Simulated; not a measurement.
Values are calculated unless marked as measured or tabulated.
Species: Th2+. Configuration: [Rn] 5f1 6d1. Level of theory: scalar-relativistic Kohn-Sham, PBE, spin-polarised, spherical densities, point nucleus; open shells are filled with parallel spins first (spin-orbit coupling, left out, can overturn this in heavy ions) (a radial shooting solver on a logarithmic mesh with Libxc functionals).

Normalised radial functions P(r) = r R(r), r in bohr:

r,6s up,5f up
0.003046,0.1101,0.0000
0.003574,0.1161,0.0000
0.004161,0.1207,0.0000
0.004844,0.1234,0.0000
0.005684,0.1236,0.0000
0.006617,0.1205,0.0000
0.007703,0.1133,0.0000
0.008968,0.1012,0.0001
0.01052,0.0823,0.0001
0.01225,0.0579,0.0002
0.01426,0.0270,0.0003
0.01674,-0.0119,0.0006
0.01949,-0.0533,0.0010
0.02268,-0.0963,0.0016
0.02662,-0.1387,0.0028
0.03099,-0.1701,0.0046
0.03608,-0.1860,0.0076
0.042,-0.1794,0.0122
0.04929,-0.1423,0.0198
0.05738,-0.0768,0.0307
0.0668,0.0132,0.0466
0.07839,0.1197,0.0705
0.09126,0.2091,0.1013
0.1062,0.2596,0.1410
0.1247,0.2436,0.1919
0.1451,0.1508,0.2462
0.169,-0.0052,0.3008
0.1967,-0.1841,0.3473
0.2308,-0.3300,0.3754
0.2687,-0.3639,0.3700
0.3128,-0.2607,0.3232
0.3671,-0.0224,0.2235
0.4274,0.2532,0.0835
0.4975,0.4717,-0.0903
0.5839,0.5357,-0.2910
0.6797,0.3916,-0.4758
0.7913,0.0757,-0.6324
0.9212,-0.3205,-0.7434
1.081,-0.6968,-0.8021
1.258,-0.9186,-0.8045
1.465,-0.9700,-0.7635
1.719,-0.8619,-0.6853
2.002,-0.6659,-0.5893
2.33,-0.4485,-0.4833
2.734,-0.2541,-0.3715
3.183,-0.1269,-0.2735
3.706,-0.0537,-0.1894
4.314,-0.0189,-0.1223
5.063,-0.0050,-0.0705
5.894,-0.0011,-0.0375
6.861,-0.0002,-0.0174
8.052,0.0000,-0.0065
9.374,0.0000,-0.0021

6s up: eigenvalue -56.295 eV, 5 radial nodes at r = 0.0160, 0.0654, 0.168, 0.372, 0.815 bohr, <r> = 1.55 bohr, 90 % of the charge inside 2.20 bohr. 5f up: eigenvalue -14.041 eV, 1 radial node at r = 0.461 bohr, <r> = 1.66 bohr, 90 % of the charge inside 2.73 bohr.

Time and hardware: the run behind this took 0.39 s of wall time on one thread (processor not recorded).
